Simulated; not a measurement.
Polarisabilities and homonuclear dispersion coefficients (atomic units). Calculated with a radial shooting solver on a logarithmic mesh with Libxc functionals: scalar-relativistic Kohn-Sham, LB94 model potential, spin-unpolarised, spherical densities, finite nucleus; Fermi nuclear charge, rms radius of each element as measured or else 0.836 A^(1/3) + 0.57 fm. Response by self-consistent Sternheimer equations with the Hartree and adiabatic LDA kernel, the relativistic mass of each level held fixed and spin-orbit coupling left out. For heavy and open-shell atoms this level of theory can miss by tens of per cent. "Uncoupled" leaves out the induced potential. Quadrupole and octupole values are given only where no p, d or f shell is open.

| species | configuration | alpha1 (bohr^3) | alpha1, uncoupled | alpha2 (bohr^5) | alpha3 (bohr^7) | C6 | C8 | recommended alpha1 |
|---|---|---|---|---|---|---|---|---|
| Md2+ | [Rn] 5f13 | 8.647 | 20.87 | - | - | 62.34 | - | - |
| Pd2+ | [Kr] 4d8 | 6.519 | 9.936 | - | - | 34.44 | - | - |
| Nd+ | [Xe] 4f4 6s1 | 62.34 | 100.0 | - | - | 531.5 | - | - |
| Ti2+ | [Ar] 3d2 | 4.448 | 5.802 | - | - | 13.63 | - | - |
| Th | [Rn] 6d2 7s2 | 119.2 | 216.8 | - | - | 2009 | - | 217 +/- 54 |
| Md3+ | [Rn] 5f12 | 6.382 | 13.97 | - | - | 44.50 | - | - |
| Tl2+ | [Xe] 4f14 5d10 6s1 | 10.54 | 18.86 | 36.62 | 251.4 | 68.07 | 1201 | - |
| Re | [Xe] 4f14 5d5 6s2 | 47.42 | 96.84 | - | - | 520.5 | - | 62 +/- 3 |

Recommended values: Schwerdtfeger and Nagle, table of static dipole polarisabilities (2023 update), measured or computed.

Beside tabulated values, note that spin-unpolarised runs miss the spin-polarisation part of the exchange energy of open shells.

Time and hardware: 8 timed runs behind this needed 0.28 to 1.2 s of wall time each (median 0.74 s), on one thread (processor not recorded).
